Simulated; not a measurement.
C4H9Al can be A, `CC/C=[CH]/[AlH2]`, or B, `C=C[CH2][AlH][CH3]`.

Computed with an electronic-structure code on PBE0-D4/def2-TZVP structures; ΔE is electronic, products minus reactants. CBS: MP2 limit from def2 TZ/QZ plus the TZ coupled-cluster correction, frozen cores. DFT in def2-TZVPP. B3LYP here is the variant with VWN-RPA as its local correlation; programs differ in this. One conformer a species, not always the lowest.

(1) Which isomer does CCSD(T)/CBS put lower? Give the gap. (An estimate is asked.)

(2) Give E(B) − E(A) in kcal/mol with B3LYP, ωB97M-V, PBE0-D4, CCSD/def2-TZVPP, MP2/def2-TZVPP, B3LYP-D4, PBE-D4. (Best estimate.)

Largest T1 diagnostic: 0.012.

## Answers

(1) The program gave: B, by 9.6 kcal/mol.

(2) The program gave: B3LYP -8.5, ωB97M-V -11.4, PBE0-D4 -12.7, CCSD/def2-TZVPP -7.7, MP2/def2-TZVPP -10.9, B3LYP-D4 -9.1, PBE-D4 -13.8. None reverses the order clearly.

In def2-TZVPP, CCSD(T) changes the Hartree–Fock value by −8.4 kcal/mol (the triples alone add −1.4 kcal/mol) and MP2 changes it by −10.3 kcal/mol. From PBE to PBE0 (25 % exact exchange), in def2-TZVPP and without D4, E(B) − E(A) moves by +1.0 kcal/mol.

Wall-clock times of runs on species here (14 atoms): PBE-D4/def2-TZVPP single point (2 runs), 2.2 to 3.2 s each; CCSD(T)/def2-TZVPP single point (2 runs), 1.9 to 3.8 min each. They ran on 4 threads of Arm Neoverse V1 or Intel Xeon Platinum 8488C. The hosts were shared, so the times are rough. The program was a development build.
